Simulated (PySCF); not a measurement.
Species: 2-bromo-1,1,1,2-tetrafluoroethane, C2HBrF4.
SMILES with atom numbers: `[F:1][C@H:2]([Br:3])[C:4]([F:5])([F:6])[F:7]` (hydrogens: H8 on C2)

Level of theory: core-valence-separated Tamm–Dancoff BHandHLYP/aug-pcX-1 (pcseg-1 on H, def2-SVPD on Br) in PySCF, non-relativistic, gas phase, PBE0-D3(BJ)/def2-SVP geometry.

Computed carbon K-edge spectrum, Gaussian lines of 0.3 eV full width, highest printed point 100; it ends one width below the last computed root. No empirical shift is added; at this level the pattern usually sits a few eV under experiment.

(photon energy (eV), absorption): (286.2, 2), (286.4, 50), (286.6, 85), (286.8, 12), (287.0, 0), (287.2, 0), (287.4, 0), (287.6, 0), (287.8, 0), (288.0, 0), (288.2, 0), (288.4, 0), (288.6, 21), (288.8, 78), (289.0, 25), (289.2, 1), (289.4, 0), (289.6, 0), (289.8, 12), (290.0, 45), (290.2, 14), (290.4, 0), (290.6, 0), (290.8, 0), (291.0, 0), (291.2, 0), (291.4, 0), (291.6, 22), (291.8, 94), (292.0, 46), (292.2, 89), (292.4, 100), (292.6, 29), (292.8, 6), (293.0, 1), (293.2, 1)

Task: Assign the maxima to core holes.

Result: 5 maxima:
- 286.5 eV: C2 (sp3 C–F carbon), 286.54 eV, f = 0.070, 100 % of the height at the exact maximum
- 288.8 eV: C2 (sp3 C–F carbon), 288.81 eV, f = 0.058, 100 % of the height at the exact maximum
- 290.0 eV: C2 (sp3 C–F carbon), 290.00 eV, f = 0.033, 100 % of the height at the exact maximum
- 291.8 eV: C4 (CF3 carbon), 291.81 eV, f = 0.061, 86 % of the height at the exact maximum; C2 (sp3 C–F carbon), 291.90 eV, f = 0.012, 14 % of the height at the exact maximum
- 292.3 eV: C4 (CF3 carbon), 292.31 eV, f = 0.081, 89 % of the height at the exact maximum

Further lines of some strength in the range: C2, 292.25 eV, f = 0.007; C2, 292.52 eV, f = 0.010; C2, 292.60 eV, f = 0.007.

Roots within 0.03 eV on the same or equivalent atoms count as one line; shares under 12 % aren't listed.

Vibrational structure and lifetime widths aren't in the curve. The ionisation threshold wasn't computed; near and above it a finite basis only mimics Rydberg series and continuum. Relativistic effects, spin–orbit coupling among them, are left out although an element past zinc is present.

On one thread, x86-64 server, shared host, this took 34 s wall.

Shape of the structure used: `[F:1][C@H:2]([Br:3])[C:4]([F:5])([F:6])[F:7]`: F1–C2–C4–F5 61°.
